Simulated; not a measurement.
Reactions of C2H7AlSi (`C[SiH]1[CH2][AlH]1`).

Isolated molecules relaxed with PBE0-D4/def2-TZVP; ΔE leaves out vibrations. CCSD(T)/CBS adds triple-zeta CCSD(T) − MP2 to the extrapolated MP2 energy (def2 sets, frozen cores). This one scheme is used for every species. Functionals use def2-TZVPP. Each species was taken in one conformer, which may not be the lowest.

```tsv
reaction	PBE-D4 (kJ/mol)	LDA (SPW92) (kJ/mol)	r2SCAN-D4 (kJ/mol)
`C[SiH]1[CH2][AlH]1` → `C[CH]1[AlH][SiH2]1`	49	47	54
`C[SiH]1[CH2][AlH]1` + H₂O → `O[SiH]1[CH2][AlH]1` + CH₄	-86	-89	-95
`C[SiH]1[CH2][AlH]1` + HCl → `Cl[SiH]1[CH2][AlH]1` + CH₄	-104	-98	-108
`C[SiH]1[CH2][AlH]1` + H₂ → `[CH2]1[AlH][SiH2]1` + CH₄	-26	-26	-27
`C[SiH]1[CH2][AlH]1` → `C=C[SiH2][AlH2]`	25	48	26
```

(1) Give the CCSD(T)/CBS values in the same order. (Best estimate.)

Largest T1 diagnostic: 0.013, for `O[SiH]1[CH2][AlH]1`.

## Answers

(1) Computed: 52, -89, -105, -28, 9 kJ/mol.

Wall-clock times of runs on species here: PBE0-D4/def2-TZVP vibrational analysis (10 runs), 0.15 s to 3.7 min each. They ran on 2 threads of various AMD EPYC, Arm Neoverse and Intel Xeon processors (where recorded). Some shared hosts; development build.
